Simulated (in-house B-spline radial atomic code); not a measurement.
Ionisation energies along the 82-electron series, configuration 1s2 2s2 2p6 3s2 3p6 3d10 4s2 4p6 4d10 4f14 5s2 5p6 5d10 5f5/2(2) 6s2, as differences of self-consistent energies. Dirac energy differences include first-order Breit, QED and recoil terms. NIST's values go from ground level to ground level; the uncertainty of those that are theory runs from under 0.1 % in few-electron ions to several per cent in heavy many-electron ones. Computed with a B-spline radial code for spherical atoms: Dirac-Hartree-Fock, jj configuration that fills j = l - 1/2 first, finite nuclei.

For ions that NIST doesn't list, the configuration is carried over from the isoelectronic series.

A number in brackets counts the electrons of a j subshell.

```tsv
ion	configuration after	ionisation energy (eV)	IE/(q+1)² (eV)	-ε less Coulomb ΔSCF (eV)	Breit and QED recoil part (eV)	tabulated value (eV)	tabulated kind	computed minus tabulated (eV)
Bk15+	[Xe] 4f14 5d10 5f5/2(1) 6s2	267.4	1.0445	0.96954	0.10629	279	tabulated theory	-11.6
Cf16+	[Xe] 4f14 5d10 5f5/2(1) 6s2	297.5	1.0295	0.99388	0.10599	310	tabulated theory	-12.5
Es17+	[Xe] 4f14 5d10 5f5/2(1) 6s2	328.9	1.015	1.0166	0.10466	342	tabulated theory	-13.1
Fm18+	[Xe] 4f14 5d10 5f5/2(1) 6s2	361.5	1.0013	1.0378	0.10228	377	tabulated theory	-15.5
Md19+	[Xe] 4f14 5d10 5f5/2(1) 6s2	395.3	0.98815	1.0577	0.098867	412	tabulated theory	-16.7
No20+	[Xe] 4f14 5d10 5f5/2(1) 6s2	430.3	0.97566	1.0764	0.094391	448	tabulated theory	-17.7
Lr21+	[Xe] 4f14 5d10 5f5/2(1) 6s2	466.5	0.96377	1.0941	0.088822	487	tabulated theory	-20.5
Rf22+	[Xe] 4f14 5d10 5f5/2(1) 6s2	503.9	0.95246	1.1108	0.082177	-	-	-
Db23+	[Xe] 4f14 5d10 5f5/2(1) 6s2	542.4	0.9417	1.1267	0.07442	-	-	-
Sg24+	[Xe] 4f14 5d10 5f5/2(1) 6s2	582.2	0.93145	1.1417	0.065528	-	-	-
Bh25+	[Xe] 4f14 5d10 5f5/2(1) 6s2	623.1	0.92168	-	0.055479	-	-	-
Hs26+	[Xe] 4f14 5d10 5f5/2(1) 6s2	665.1	0.91237	-	0.044262	-	-	-
Mt27+	[Xe] 4f14 5d10 5f5/2(1) 6s2	708.3	0.9035	-	0.031795	-	-	-
Ds28+	[Xe] 4f14 5d10 5f5/2(1) 6s2	752.7	0.89502	-	0.018093	-	-	-
```

Cost: 28 timed runs behind this needed 0.89 to 1.5 s of wall time each (median 1.3 s), on one thread (processor not recorded).
